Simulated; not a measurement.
Reactions of `FC(F)(F)OB(Cl)Cl`.

Program: an electronic-structure code. Geometries: PBE0-D4/def2-TZVP. ΔE: electronic, gas phase. CCSD(T)/CBS adds triple-zeta CCSD(T) − MP2 to the extrapolated MP2 energy (def2 sets, frozen cores). This one scheme is used for every species. Open shells (•) are unrestricted, without spin–orbit coupling. For Ge, Se outer-core shells are correlated without core-valence functions, which leaves a few kJ/mol of doubt a bond. Scalar relativity is left out up to krypton. Each species was taken in one conformer, which may not be the lowest.

Question: Order these by ΔE at CCSD(T)/CBS, lowest first. (An estimate is asked.)
A. `FC(F)(F)OB(Cl)Cl` + `C[N](C)[GeH3]` → `CN(C)B(Cl)Cl` + `FC(F)(F)[O][GeH3]`
B. `FC(F)(F)OB(Cl)Cl` + H₂Se → `ClB(Cl)[SeH]` + `OC(F)(F)F`
C. `FC(F)(F)OB(Cl)Cl` + `[SiH3]N[SiH3]` → `[SiH3]N([SiH3])B(Cl)Cl` + `OC(F)(F)F`
D. `FC(F)(F)OB(Cl)Cl` + `CC(=O)O` → `CC(=O)OB(Cl)Cl` + `OC(F)(F)F`
E. `FC(F)(F)OB(Cl)Cl` → `F[C](F)F`• + `[O]B(Cl)Cl`•

Answer: A (-75.8 kJ/mol), C (-17.7 kJ/mol), D (+11.8 kJ/mol), B (+31.7 kJ/mol), E (+455.8 kJ/mol).

Largest T1 diagnostic: 0.019, for `[O]B(Cl)Cl`•.

Wall times of runs on species here (3 to 13 atoms): PBE0-D4/def2-TZVP relaxation (13 runs), 3.7 to 81 s each; PBE0-D4/def2-TZVP vibrational analysis (13 runs), 4.5 s to 5 min each. They ran on 2 to 4 threads of various AMD EPYC and Arm Neoverse processors (where recorded). Some hosts were shared with other jobs. The program was a development build.
